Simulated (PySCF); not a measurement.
Series: closo-carboranes with the two carbons farthest apart. All species are isolated molecules in the gas phase. Each species was relaxed from one start; no search for lower structures was made at this level.

The S1 excitation (TDA) from two functionals at the same geometries (PBE0-D3(BJ)/def2-SVP), both in PySCF: PBE-D3(BJ)/def2-SVP and CAM-B3LYP-D3(BJ)/def2-SVP. Excitations are Tamm–Dancoff values on a coarser integration grid. The basis has no diffuse functions, so Rydberg states are missing or too high.

```csv
species,PBE-D3(BJ)/def2-SVP (eV),CAM-B3LYP-D3(BJ)/def2-SVP (eV)
"closo-1,5-C2B3H5",6.17,6.35
"closo-1,10-C2B8H10",5.94,6.56
"closo-1,12-C2B10H12",6.99,7.87
```

Over these rows, drawn at random from the members with no instability flagged (it was tested for open shells, ions and some series alone), PBE minus CAM-B3LYP-D3(BJ): mean -0.56 eV, from -0.88 eV to -0.18 eV.
